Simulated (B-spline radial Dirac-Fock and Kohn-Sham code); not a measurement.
Photoemission from Db³⁺ at 4950 eV, detector at θ = 54.7°, φ = 180°

System: the Db³⁺ ion in the configuration [Rn] 5f14 6d2 (predicted ground configuration). Calculated with a radial B-spline solver, using Dirac-Hartree-Slater photoionisation with a Latter tail; cross sections with all multipoles, angular parameters from the dipole term and its interference with E2. Thresholds are orbital energies of the model. For linearly polarised light dσ/dΩ = σ/(4π) [1 + β P₂(cos θ) + (δ + γ cos²θ) sin θ cos φ], with θ from the polarisation vector and φ the angle between the beam and the projection of the electron momentum on the plane normal to the polarisation. The dipole factor is 1 + βP₂ and the non-dipole term is the rest of the bracket. Open shells are filled statistically over j.

| subshell | threshold (eV) | σ (kb) | β | γ | δ | dipole factor | non-dipole term | dσ/dΩ (kb/sr) |
| --- | --- | --- | --- | --- | --- | --- | --- | --- |
| 4s | 2353.4 | 5.77 | 1.38 | 1.07 | -0.002 | 1.001 | -0.289 | 0.327 |
| 4p1/2 | 2146.7 | 6.81 | 1.49 | 0.65 | -0.021 | 1.001 | -0.161 | 0.455 |
| 4p3/2 | 1638.2 | 21.9 | 1.43 | 0.11 | -0.005 | 1.001 | -0.026 | 1.70 |
| 4d3/2 | 1310.6 | 26.1 | 1.26 | -0.04 | 0.039 | 1.001 | -0.020 | 2.04 |
| 4d5/2 | 1222.8 | 35.3 | 1.37 | 0.04 | 0.032 | 1.001 | -0.037 | 2.71 |
| 4f5/2 | 790.1 | 16.7 | 1.08 | 0.65 | 0.163 | 1.001 | -0.311 | 0.919 |
| 4f7/2 | 764.7 | 20.4 | 1.05 | 0.70 | 0.165 | 1.001 | -0.325 | 1.10 |
| 5s | 591.7 | 1.96 | 1.47 | 0.74 | -0.006 | 1.001 | -0.198 | 0.125 |
| 5p1/2 | 502.4 | 2.22 | 1.66 | 0.31 | -0.028 | 1.001 | -0.061 | 0.166 |
| 5p3/2 | 364.0 | 6.12 | 1.55 | 0.01 | -0.004 | 1.001 | 0.000 | 0.488 |
| 5d3/2 | 232.4 | 5.86 | 1.38 | 0.05 | 0.042 | 1.001 | -0.047 | 0.445 |
| 5d5/2 | 212.1 | 7.76 | 1.43 | 0.15 | 0.033 | 1.001 | -0.068 | 0.576 |
| 5f5/2 | 61.87 | 2.41 | 1.11 | 0.72 | 0.154 | 1.001 | -0.320 | 0.131 |
| 5f7/2 | 58.27 | 2.88 | 1.07 | 0.76 | 0.155 | 1.001 | -0.334 | 0.153 |
| 6s | 118.3 | 0.442 | 1.49 | 0.67 | -0.007 | 1.001 | -0.178 | 0.0290 |
| 6p1/2 | 89.23 | 0.436 | 1.68 | 0.25 | -0.027 | 1.001 | -0.045 | 0.0332 |
| 6p3/2 | 64.72 | 1.02 | 1.57 | 0.00 | -0.004 | 1.001 | +0.003 | 0.0815 |
| 6d3/2 | 32.72 | 0.109 | 1.40 | 0.06 | 0.043 | 1.001 | -0.052 | 0.00824 |
| 6d5/2 | 30.87 | 0.137 | 1.44 | 0.17 | 0.034 | 1.001 | -0.073 | 0.0101 |
